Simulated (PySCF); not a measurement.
From one molecule to another.

First species: C3H7N.
Z-matrix (Å and degrees, PBE0-D3(BJ)/def2-SVP geometry), rows numbered from 1:
```
C 
C   1  1.5249
C   2  1.5014  1  112.56
N   3  1.2668  2  128.34  1   122.31
H   1  1.1015  2  111.21  3    56.78
H   1  1.1001  2  111.21  3   176.64
H   1  1.1007  2  111.18  3   -63.03
H   2  1.1034  1  110.87  3   122.74
H   2  1.1052  1  109.26  3  -119.93
H   3  1.1069  2  114.81  1   -57.18
H   4  1.0282  3  109.84  2     0.30
```

Second species: BiMe2(SiH3), C2H9BiSi.
Bonds: Bi1–C2, Bi1–C6, Bi1–Si10. Hydrogens: H3, H4, H5 on C2; H7, H8, H9 on C6; H11, H12, H13 on Si10.

Levels: B3LYP/def2-SVPD for dipole moment, HOMO energy, LUMO energy, HOMO–LUMO gap and static isotropic polarisability; TDDFT B3LYP/def2-SVPD for lowest singlet excitation; TDA B3LYP/def2-SVPD for lowest triplet excitation (Tamm–Dancoff); ΔSCF B3LYP/def2-SVPD for vertical ionisation energy; PBE0-D3(BJ)/def2-SVP for rotational constant A and rotational constant C. Geometries: PBE0-D3(BJ)/def2-SVP. Each structure is a single optimised conformer of the isolated species (atoms past krypton carry core potentials, spin–orbit coupling is left out). Electronic properties by PySCF.

The conformers computed, where there is a choice (atom-mapped SMILES and torsion angles):
- `[H]/[N:4]=[CH:3]\[CH2:2][CH3:1]`: C1–C2–C3–N4 122°

Which has the higher HOMO energy?

The second: -6.55 eV against -7.29 eV, a difference of 0.74 eV.

Which has the higher S1 energy?

The first: 5.29 eV against 5.19 eV, a difference of 0.10 eV.

Which has the higher rotational constant A?

The first: 24.129 GHz against 3.050 GHz, a difference of 21.079 GHz.

Which of the two has the higher static isotropic polarisability, and by how much?

The second: 112.5 au against 46.9 au, a difference of 65.6 au.

Which of the two has the higher vertical ionisation energy, and by how much?

The first: 9.92 eV against 8.56 eV, a difference of 1.36 eV.

Which of the two has the higher rotational constant C, and by how much?

The first: 4.136 GHz against 1.676 GHz, a difference of 2.460 GHz.

Which has the higher HOMO–LUMO gap?

The first: 6.84 eV against 5.95 eV, a difference of 0.89 eV.

Which has the higher LUMO energy?

The first: -0.45 eV against -0.60 eV, a difference of 0.15 eV.

On the first: The polarisability is 6.95 Å³ as a volume (1 au = 0.148185 Å³), or 1.47 au for each of the 32 electrons. The principal polarisabilities are 39.1, 44.2 and 57.3 au; their mean is the isotropic value.

On the second: The principal polarisabilities are 100.7, 109.2 and 127.5 au; their mean is the isotropic value. No computed singlet falls in the visible range (750 to 380 nm, 1.65 to 3.26 eV); S1 lies 1.93 eV above its blue end. Atoms past krypton carry effective core potentials; spin–orbit coupling is left out.

Wall-clock times with 11 to 13 atoms in the input: PBE0-D3(BJ)/def2-SVP geometry optimisation (2 runs), 23 to 61 s each; TDDFT B3LYP/def2-SVPD (2 runs), 21 to 93 s each. They ran on one thread of Intel Xeon Platinum 8488C (where recorded). The times give a sense of scale, and aren't a controlled comparison. Some hosts were shared with other jobs, which can slow a run.
